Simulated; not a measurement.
Species: B I. Configuration: [He] 2s2 2p1. Calculated with a radial shooting solver on a logarithmic mesh with Libxc functionals: Dirac Kohn-Sham, exchange-only LDA, spin-unpolarised, spherical densities, point nucleus; open shells fill j = l - 1/2 first.

Normalised radial functions P(r) = r R(r) (large component), r in bohr:

```
   r/bohr * 1s1/2, o 2s1/2, + 2p3/2 (the largest magnitude, 1.56, reaches the edge; | marks zero, & curves that meet)
     0.01                             +o *
  0.01119                             +o  *
  0.01241                             +o  *
  0.01388                             +o   *
  0.01541                             +o   *
  0.01723                             +o    *
  0.01912                             +o    *
  0.02139                             + o    *
  0.02373                             + o     *
  0.02654                             + o     *
  0.02945                             + o      *
  0.03294                             + o       *
  0.03655                             + o        *
  0.04089                             +  o        *
  0.04573                             +  o         *
  0.05074                             +  o          *
  0.05676                             +  o           *
  0.06298                             +   o           *
  0.07044                             +   o             *
  0.07816                             +   o              *
  0.08743                             +   o               *
  0.09701                             +    o               *
   0.1085                             |+   o                 *
   0.1204                             |+   o                  *
   0.1347                             |+   o                   *
   0.1494                             |+   o                    *
   0.1671                             |+   o                    *
   0.1869                             |+   o                     *
   0.2074                             | +  o                     *
    0.232                             | +  o                     *
   0.2574                             | +  o                     *
   0.2879                             |  +o                     *
   0.3195                             |  &                     *
   0.3574                             |  &                   *
   0.3965                             | o +                 *
   0.4435                             |o   +              *
   0.4922                            o|    +           *
   0.5505                           o |     +        *
   0.6157                         o   |     +      *
   0.6832                        o    |      +  *
   0.7642                      o      |       &
   0.8479                     o       |     * +
   0.9484                    o        |    *   +
    1.052                  o          |  *      +
    1.177                 o           | *       +
    1.306                 o           |*        +
    1.461                o            |*         +
    1.621                o            |*         +
    1.813                 o           *         +
    2.012                  o          *         +
     2.25                   o         *         +
    2.517                    o        *        +
    2.793                     o       *       +
    3.124                      o      *      +
    3.466                        o    *      +
    3.877                         o   *     +
    4.302                          o  *    +
    4.812                           o *   +
    5.339                            o*  +
    5.972                            o* +
    6.626                            o* +
    7.411                             &+
    8.224                             &+
    9.198                             &+
```

1s1/2: eigenvalue -176.98 eV, 0 radial nodes, <r> = 0.333 bohr, 90 % of the charge inside 0.599 bohr. 2s1/2: eigenvalue -8.313 eV, 1 radial node at r = 0.465 bohr, <r> = 1.99 bohr, 90 % of the charge inside 3.19 bohr. 2p3/2 (empty): eigenvalue -2.718 eV, 0 radial nodes, <r> = 2.39 bohr, 90 % of the charge inside 4.17 bohr.

Timing: the run behind this took 0.03 s of wall time on one thread of Intel Xeon Platinum 8559C. The host was shared with other jobs.
